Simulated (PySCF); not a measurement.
# `C1(N/N=C/CC)CC1`, C₆H₁₂N₂

Geometry:
```json
{"atom": "C1", "x (Å)": "3.254", "y (Å)": "-0.462", "z (Å)": "0.245"}
{"atom": "C2", "x (Å)": "2.410", "y (Å)": "0.721", "z (Å)": "-0.205"}
{"atom": "C3", "x (Å)": "0.941", "y (Å)": "0.475", "z (Å)": "-0.070"}
{"atom": "N4", "x (Å)": "0.512", "y (Å)": "-0.635", "z (Å)": "0.360"}
{"atom": "N5", "x (Å)": "-0.798", "y (Å)": "-0.932", "z (Å)": "0.440"}
{"atom": "C6", "x (Å)": "-1.823", "y (Å)": "0.063", "z (Å)": "0.414"}
{"atom": "C7", "x (Å)": "-2.433", "y (Å)": "0.419", "z (Å)": "-0.913"}
{"atom": "C8", "x (Å)": "-3.209", "y (Å)": "-0.390", "z (Å)": "0.081"}
{"atom": "H9", "x (Å)": "3.061", "y (Å)": "-0.682", "z (Å)": "1.291"}
{"atom": "H10", "x (Å)": "3.000", "y (Å)": "-1.343", "z (Å)": "-0.336"}
{"atom": "H11", "x (Å)": "4.313", "y (Å)": "-0.245", "z (Å)": "0.118"}
{"atom": "H12", "x (Å)": "2.668", "y (Å)": "1.610", "z (Å)": "0.380"}
{"atom": "H13", "x (Å)": "2.624", "y (Å)": "0.959", "z (Å)": "-1.252"}
{"atom": "H14", "x (Å)": "0.292", "y (Å)": "1.303", "z (Å)": "-0.373"}
{"atom": "H15", "x (Å)": "-0.949", "y (Å)": "-1.704", "z (Å)": "1.077"}
{"atom": "H16", "x (Å)": "-1.709", "y (Å)": "0.866", "z (Å)": "1.145"}
{"atom": "H17", "x (Å)": "-2.721", "y (Å)": "1.444", "z (Å)": "-1.089"}
{"atom": "H18", "x (Å)": "-2.050", "y (Å)": "-0.092", "z (Å)": "-1.783"}
{"atom": "H19", "x (Å)": "-4.038", "y (Å)": "0.073", "z (Å)": "0.594"}
{"atom": "H20", "x (Å)": "-3.350", "y (Å)": "-1.439", "z (Å)": "-0.127"}
```

Method used: GIAO B97-2/pcSseg-1 magnetisability, rotational g tensor and spin-rotation constants, non-relativistic, gas phase in PySCF. Geometry: GFN2-xTB.

Give the nuclear spin-rotation constants along the inertial axes (H = +C I·J) beside the isotropic shieldings.

Rotational constants 6.7213, 0.8968, 0.8296 GHz. A star marks the isotopologue with that one atom substituted, in its own axes.
| atom | isotope | Caa (kHz) | Cbb (kHz) | Ccc (kHz) | mean (kHz) | σ (ppm) |
| --- | --- | --- | --- | --- | --- | --- |
| N4 | 14N | 1.974 | 0.187 | 0.047 | 0.736 | -97.4 |
| N5 | 14N | 0.470 | 0.103 | 0.069 | 0.214 | 122.5 |
| H9 | 1H | -0.682 | -0.039 | -0.038 | -0.253 | 30.6 |
| H10 | 1H | -0.636 | -0.077 | -0.006 | -0.239 | 30.5 |
| H11 | 1H | 0.149 | -0.096 | -0.093 | -0.013 | 30.9 |
| H12 | 1H | -0.588 | -0.078 | 0.000 | -0.222 | 29.5 |
| H13 | 1H | -0.646 | -0.035 | -0.033 | -0.238 | 29.5 |
| H14 | 1H | -0.136 | 0.024 | -0.080 | -0.064 | 24.6 |
| H15 | 1H | -0.787 | 0.065 | -0.083 | -0.268 | 26.3 |
| H16 | 1H | -0.594 | -0.093 | 0.007 | -0.227 | 29.6 |
| H17 | 1H | -0.715 | -0.006 | -0.083 | -0.268 | 31.3 |
| H18 | 1H | -0.681 | -0.101 | 0.000 | -0.261 | 31.4 |
| H19 | 1H | -0.237 | -0.100 | -0.055 | -0.131 | 31.2 |
| H20 | 1H | -0.662 | -0.045 | -0.055 | -0.254 | 31.3 |
| C1 | 13C* | 0.931 | 0.119 | 0.107 | 0.386 | 174.2 |
| C2 | 13C* | 1.013 | 0.162 | 0.130 | 0.435 | 154.7 |
| C3 | 13C* | 2.899 | 0.302 | 0.149 | 1.117 | 54.9 |
| C6 | 13C* | 1.274 | 0.138 | 0.105 | 0.506 | 158.6 |
| C7 | 13C* | 0.836 | 0.145 | 0.089 | 0.357 | 175.4 |

For the geometry as given, no vibrational averaging.

How do the rotational constants and the g tensor change when H9, H10, H11, H12, H13, H14, H15, H16, H17, H18, H19, H20 are replaced by deuterium?

Constants 4.9653, 0.7571, 0.7000 GHz; g -0.0165, -0.0033, 0.0017, against -0.0223, -0.0039, 0.0020 before.

The PySCF run behind this (20 atoms in its input) took 33 s of wall time on one thread of Intel Xeon 6975P-C, with a peak memory of 0.86 GiB. The host was shared with other jobs, which can slow a run.
